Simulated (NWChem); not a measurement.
System: Al₂H₂F₄; SMILES of its parts [F][AlH][F].[F][AlH][F]

```xyz
8

Al     0.0000     1.2669     0.0000
Al     0.0000    -1.2669     0.0000
H      0.0000     0.0000     1.1800
F      1.4569     2.0432     0.0000
F     -1.4569     2.0432     0.0000
H      0.0000     0.0000    -1.1800
F      1.4569    -2.0432     0.0000
F     -1.4569    -2.0432     0.0000
```
Atoms are numbered in this order, from 1.

Structure relaxed at the PBE0/def2-SVP level.

Symmetry labels are those of D2h in the frame above (b1 and b2, or b-type labels, depend on it).

Problem. List the 4 lowest vertical singlet excitations from PBE/6-31G* (spherical d), TDA (NWChem).

Solution. 
```tsv
state	energy (eV)	oscillator strength	symmetry	leading excitation (squared amplitude)
S1	6.43	0.000	b3g	HOMO → LUMO (0.99)
S2	6.93	0.008	b3u	HOMO−1 → LUMO (0.99)
S3	7.03	0.000	b2g	HOMO−2 → LUMO (1.00)
S4	7.04	0.000	au	HOMO−4 → LUMO (1.00)
```
